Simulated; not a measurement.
`O[SiH](S)CF` → `O[SiH]` + `FCS`  (silylene formation by 1,1-elimination)

Gas-phase electronic energies from the program, PBE0-D4/def2-TZVP geometries. CBS: MP2 limit from def2 TZ/QZ plus the TZ coupled-cluster correction, frozen cores. This one scheme is used for every species. DFT in def2-TZVPP. B3LYP here is the variant with VWN-RPA as its local correlation; programs differ in this. HSE06 is defined as in plane-wave codes. One conformer a species, not always the lowest.

```csv
level,ΔE (eV),difference from CCSD(T)/CBS
LDA (SPW92),3.09,0.17
PBE-D4,2.85,-0.07
B97M-V,2.90,-0.02
r2SCAN0-D4,3.15,0.23
B2PLYP,2.81,-0.11
PBE,2.74,-0.18
B3LYP,2.66,-0.26
HSE06,2.91,-0.01
CAM-B3LYP,2.81,-0.11
LC-ωPBE,3.06,0.14
MP2/def2-SVP,2.87,-0.05
MP2/def2-TZVPP,3.03,0.11
SCS-MP2/def2-TZVPP,2.89,-0.03
HF/def2-QZVPP,2.77,-0.15
SCS-MP2/def2-QZVPP,2.94,0.02
HF/CBS(def2),2.77,-0.15
CCSD(T)/CBS,2.92,0
```

Largest T1 diagnostic among the species: 0.016.

The D4 term adds +0.17 eV with B3LYP and +0.10 eV with PBE0; it sums over pairs of atoms, weighted by their polarisabilities, and B3LYP, whose exchange is more repulsive, gets the larger term. In def2-TZVPP, CCSD(T) changes the Hartree–Fock value by +0.06 eV (the triples alone add +0.02 eV) and MP2 changes it by +0.25 eV. From PBE to PBE0 (25 % exact exchange), in def2-TZVPP and without D4, ΔE moves by +0.18 eV.

CCSD(T)/CBS has its own doubt, a few kJ/mol and more with outer-core shells, so smaller differences from it don't rank the levels.

Wall-clock times of runs on species here (4 to 10 atoms): CCSD(T)/def2-SVP single point (3 runs), 0.2 to 4 s each; LC-wPBE/def2-TZVPP single point (3 runs), 0.4 to 2.3 s each; MP2/def2-QZVPP single point (2 runs), 7 to 18 s each; PBE0-D4/def2-TZVP vibrational analysis (3 runs), 6 s to 2 min each. They ran on 2 to 4 threads of Arm Neoverse V1 or Arm Neoverse V2. The hosts were shared, and the program was a development build.
